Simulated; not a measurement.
```xyz
12

C    -1.8888   -0.7096    0.7723
C    -0.7226   -0.2393    0.3323
Si   -0.0240    0.9773   -0.9182
C     1.6147    0.1729   -0.4106
B     0.7646   -0.5759    0.6941
F     1.2129   -1.2509    1.7430
H    -1.9374   -1.4813    1.5391
H    -2.8476   -0.3618    0.3933
H    -0.1675    2.4066   -0.5288
H    -0.4360    0.8191   -2.3404
H     2.4715    0.7679   -0.0930
H     1.9603   -0.5250   -1.1831
```

Total charge 0; spin multiplicity 1.

Problem. List the B3LYP/def2-TZVPP orbital energies in eV. (Estimate.)

Solution. The calculation gave: Occupied: -1798.87, -671.76, -277.61, -276.40, -276.11, -184.98, -143.41, -98.72, -98.72, -98.71, -32.97, -21.13, -19.44, -16.27, -14.89, -13.59, -12.92, -12.62, -12.54, -11.94, -11.33, -9.48, -9.13, -8.21, -8.04, -7.63. Lowest empty: -2.22, 0.20, 0.66, 1.06, 1.44, 1.70, 2.16, 2.22.

B3LYP here is the variant with VWN-RPA as its local correlation; programs differ in this.
